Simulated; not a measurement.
A set of 12 reactions (ligand exchange), with CCSD(T)/CBS values in kJ/mol:

| reaction | ΔE |
| --- | --- |
| `B[SiH2][SiH](N)F` + HBr → `B[SiH2]Br` + `N[SiH2]F` | -94.4 |
| `BC[SiH](N)Cl` + `S[CH2][GeH3]` → `BS[CH2][GeH3]` + `C[SiH](N)Cl` | -92.3 |
| `[SeH][SiH2][TeH]` + PH₃ → `P[TeH]` + `[SiH3][SeH]` | 32.1 |
| `[SiH3][InH2]` + `ClB[SeH]` → `[SiH3][Se]BCl` + `[InH3]` | -25.6 |
| `C[NH][Hf]([F])([F])[F]` + NH₃ → `[NH2][Hf]([F])([F])[F]` + CH₃NH₂ | 4.2 |
| `[F][InH][SiH3]` + HI → `[F][InH][I]` + SiH₄ | -114.8 |
| `[NH2][AlH][GeH2][F]` + H–F → `[F][GeH2][F]` + `[NH2][AlH2]` | -36.7 |
| `[OH][GeH2][SiH2]S` + `NCF` → `[OH][GeH2][NH]CF` + `[SiH3]S` | -6.2 |
| `FC(F)O[SiH3]` + `CC[TeH]` → `CC[Te][SiH3]` + `OC(F)F` | 19.1 |
| `F[SiH2][GeH]([F])[Cl]` + `CN[SiH3]` → `CN([SiH3])[SiH2]F` + `[F][GeH2][Cl]` | -81.1 |
| `BOC(C)[SiH3]` + `OCO` → `BOCO` + `CC(O)[SiH3]` | 12.2 |
| `B[CH](Cl)[Zn][F]` + `C[SiH2]N[SiH3]` → `BN([SiH3])[SiH2]C` + `[F][Zn][CH2]Cl` | -82.5 |

Gas-phase electronic energies from the program, PBE0-D4/def2-TZVP geometries. CCSD(T)/CBS adds triple-zeta CCSD(T) − MP2 to the extrapolated MP2 energy (def2 sets, frozen cores). This one scheme is used for every species. DFT in def2-TZVPP. B3LYP here is the variant with VWN-RPA as its local correlation; programs differ in this. def2 core potentials past Kr. For Br, Ge, Hf, I, In, Se, Te outer-core shells are correlated without core-valence functions, which leaves a few kJ/mol of doubt a bond. Scalar relativity is left out up to krypton. One conformer a species, not always the lowest.

(1) Give the mean, mean absolute and largest difference (level minus CCSD(T)/CBS, kJ/mol) for: PBE-D4, r2SCAN-D4, B3LYP-D4, ωB97X-V, ωB97M-V, r2SCAN, PBE0, B3LYP, HF/def2-TZVPP, MP2/def2-TZVPP, CCSD/def2-TZVPP, HF/def2-QZVPP, HF/CBS(def2), CCSD/CBS(def2). (Estimate.)

The largest T1 diagnostic in the set is 0.016, for `[NH2][Hf]([F])([F])[F]` (customary mark 0.02).

CCSD(T)/CBS is a level of theory with its own doubt, and the functionals carry their triple-zeta basis error, so these figures describe this set and don't rank the functionals.

Results:

(1) Computed: 
```
          level  mean  mean absolute  largest
         PBE-D4   6.8           10.7     24.8
      r2SCAN-D4   1.9            4.6     10.7
       B3LYP-D4   1.7            4.2      8.5
        ωB97X-V  -0.3            3.4    -13.0
        ωB97M-V  -0.5            2.6    -10.0
         r2SCAN   1.8            4.8      9.0
           PBE0   3.7            7.1     15.5
          B3LYP   1.0            5.6     13.6
  HF/def2-TZVPP  -8.8           13.7    -33.8
 MP2/def2-TZVPP  -3.1            4.2    -10.4
CCSD/def2-TZVPP  -0.1            3.4     -9.1
  HF/def2-QZVPP  -9.1           14.5    -36.7
   HF/CBS(def2)  -9.2           14.6    -37.1
 CCSD/CBS(def2)  -0.5            1.8     -4.5
```

Wall times of runs on species here (2 to 15 atoms): PBE-D4/def2-TZVPP single point (48 runs), 0.2 to 4.9 s each on 2 to 4 threads, plus one NVIDIA H100 GPU for one of the runs; B97M-V/def2-TZVPP single point (39 runs), 0.45 to 18 s each on 2 to 4 threads, plus one NVIDIA H100 GPU for one of the runs; CCSD(T)/def2-QZVPP single point (9 runs), 0.75 to 77 s each on 2 threads, plus one NVIDIA H100 GPU for one of the runs; PBE0-D4/def2-TZVP vibrational analysis (39 runs), 1.2 s to 5.2 min each on 2 to 4 threads, plus one NVIDIA H100 GPU for 2 of the runs. They ran on various AMD EPYC, Arm Neoverse and Intel Xeon processors (where recorded). Some hosts and some GPUs were shared, and the program was a development build.
